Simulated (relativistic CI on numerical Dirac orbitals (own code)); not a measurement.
Fr62+: sensitivity of the levels to the model

Base calculation: Dirac-Coulomb-Breit CI, KLI orbitals optimised for each configuration, model QED, unscaled Slater integrals.

Configuration list (outside the closed core [Ne]): 3s²3p⁶3d⁷, 3s²3p⁵3d⁸, 3s²3p⁴3d⁹, 3s3p⁶3d⁸, 3p⁶3d⁹, 3s3p⁵3d⁹, 3s²3p⁶3d⁶4s, 3s²3p⁶3d⁶4p, 3s²3p⁴3d⁸4s, 3s²3p⁶3d⁶4d, 3s²3p⁴3d⁸4p, 3s²3p⁵3d⁷4s, 3s²3p⁶3d⁶4f, 3s²3p⁵3d⁷4p, 3s²3p⁶3d⁵4s², 3s3p⁶3d⁷4s. Levels of other configurations are missing.

Variants: (1) configuration mixing switched off; (2) Breit term removed. Shifts of the energy above 3s²3p⁶3d⁷ ⁴F9/2, in eV, for the lowest level and the first level of each name with at least 55 % of one term (blank where a level changes its place among those of its configuration and J or its character, or is not in the variant):

| Level | Base | Δ(1) | Δ(2) |
| --- | --- | --- | --- |
| 3s²3p⁶3d⁷ ⁴F9/2 | 0.000 | 0.000 | 0.000 |
| 3s²3p⁶3d⁷ ⁴F7/2 | 145.611 | -0.112 | +1.904 |
| 3s²3p⁶3d⁷ ²H11/2 | 163.432 | -0.482 | +4.723 |
| 3s²3p⁶3d⁷ ²F7/2 | 173.348 | +0.397 | +2.687 |
| 3s²3p⁶3d⁷ ²F5/2 | 178.146 | +0.654 | +1.625 |
| 3s²3p⁶3d⁷ ²D3/2 | 201.764 | +1.844 | +0.300 |
| 3s²3p⁶3d⁷ ⁴F5/2 | 299.575 | +0.156 | +4.045 |
| 3s²3p⁶3d⁷ ²H9/2 | 310.122 | -0.316 | +6.594 |
| 3s²3p⁵3d⁸ ⁴G°11/2 | 572.345 | -0.487 | +5.390 |
| 3s²3p⁵3d⁸ ²D°5/2 | 587.135 | +0.263 | +3.580 |
| 3s²3p⁵3d⁸ ⁴F°9/2 | 596.026 | +0.179 | +4.863 |
| 3s²3p⁵3d⁸ ²P°3/2 | 629.746 | +0.980 | +1.958 |
| 3s²3p⁵3d⁸ ⁴G°9/2 | 727.844 | -0.312 | +7.640 |
| 3s²3p⁵3d⁸ ²H°11/2 | 753.233 | -0.309 | +9.159 |

At this charge energies of transitions that change n are usually good to better than 1 %, and those within a shell (Δn = 0) to a few per cent.

Ionisation energy from the two ground configurations alone: base 6849.3 eV; Breit term removed 6853.68 eV. The NIST ASD value (theoretical) is 6849 eV.

LS names give the leading component of a level, which can be under half, so a name can repeat, a term be missing and a line seem to break the LS rules.

Timing: 3 timed runs behind this took 1.1 to 1.4 s of wall time each, on one thread (processor not recorded).
